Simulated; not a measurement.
Bk LXXV, configuration [Ar] 3d5.

All-electron calculation, Dirac Kohn-Sham, LB94 model potential, spin-unpolarised, spherical densities, finite nucleus; open shells fill j = l - 1/2 first; Fermi nuclear charge, rms radius 5.82 fm (estimated from 0.836 A^(1/3) + 0.57 fm). Program: a radial shooting solver on a logarithmic mesh with Libxc functionals.

Energy parts (Ry):
kinetic: 68556.7353
electron-nucleus: -126130.0573
Hartree: 5987.6087
(The LB94 potential has no energy functional, so no total or exchange-correlation energy is given.)

Orbitals (lengths in bohr, moments of r in powers of bohr; <r^-3> diverges for s and p1/2; r(max) is where P^2 peaks):
\begin{tabular}{lrrrrrrr}
orbital & occ. & eigenvalue (Ry) & <r^4> & r(max) & <r> & <r^-3> & small-component weight \\ \hline
1s1/2 & 2 & -10144.22 & 1.464e-07 & 0.007354 & 0.01259 & - & 1.44e-01 \\
2s1/2 & 2 & -2277.809 & 0.00001884 & 0.04457 & 0.05171 & - & 3.47e-02 \\
2p1/2 & 2 & -2221.861 & 0.00001051 & 0.03122 & 0.04147 & - & 3.49e-02 \\
2p3/2 & 4 & -1848.563 & 0.00002160 & 0.04080 & 0.05225 & 43650 & 2.89e-02 \\
3s1/2 & 2 & -862.8967 & 0.0005842 & 0.1238 & 0.1309 & - & 1.29e-02 \\
3p1/2 & 2 & -839.3602 & 0.0004783 & 0.1137 & 0.1219 & - & 1.29e-02 \\
3p3/2 & 4 & -744.2024 & 0.0007744 & 0.1314 & 0.1392 & 12230 & 1.12e-02 \\
3d3/2 & 4 & -710.4039 & 0.0004537 & 0.09942 & 0.1186 & 2230 & 1.10e-02 \\
3d5/2 & 1 & -690.8214 & 0.0005190 & 0.1040 & 0.1236 & 1663 & 1.06e-02 \\
\end{tabular}

The highest occupied level is 3d5/2 at -9399.1 eV. The electron density at the nucleus is 9.376e+06 e/bohr^3.

Time and hardware: the calculation behind this took 0.09 s on one thread (processor not recorded).
